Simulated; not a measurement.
Polarisabilities and homonuclear dispersion coefficients (atomic units). All-electron calculation, scalar-relativistic Kohn-Sham, LDA (Slater exchange, Perdew-Wang correlation), spin-polarised, spherical densities, finite nucleus; open shells are filled with parallel spins first (spin-orbit coupling, left out, can overturn this in heavy ions); Fermi nuclear charge, rms radius of each element as measured or else 0.836 A^(1/3) + 0.57 fm. Program: a radial shooting solver on a logarithmic mesh with Libxc functionals. Response by self-consistent Sternheimer equations with the Hartree and adiabatic LDA kernel, the relativistic mass of each level held fixed and spin-orbit coupling left out. For heavy and open-shell atoms this level of theory can miss by tens of per cent. "Uncoupled" leaves out the induced potential. Quadrupole and octupole values are given only where no p, d or f shell is open.

species      configuration  alpha1 (bohr^3)  alpha1, uncoupled     C6  recommended alpha1
Sc2+              [Ar] 3d1            5.035              6.571  14.87                   -
Tm+          [Xe] 4f13 6s1            56.15              87.36  431.9                   -
Md           [Rn] 5f13 7s2            105.2              184.1   1417          109 +/- 20
Zr3+              [Kr] 4d1            5.661              8.133  23.49                   -
Np+       [Rn] 5f4 6d1 7s1            64.72              107.1      -                   -
Ru+               [Kr] 4d7            16.60              25.54  106.3                   -
Rb3+     [Ar] 3d10 4s2 4p4            4.943              7.844  20.18                   -
Th3+              [Rn] 5f1            13.76              28.36  82.87                   -
V             [Ar] 3d3 4s2            82.71              155.2  865.5           87 +/- 10

Recommended values: Schwerdtfeger and Nagle, table of static dipole polarisabilities (2023 update), measured or computed.

Cost: 9 timed runs behind this needed 1.2 to 4.9 s of wall time each (median 2.2 s), on one thread (processor not recorded).
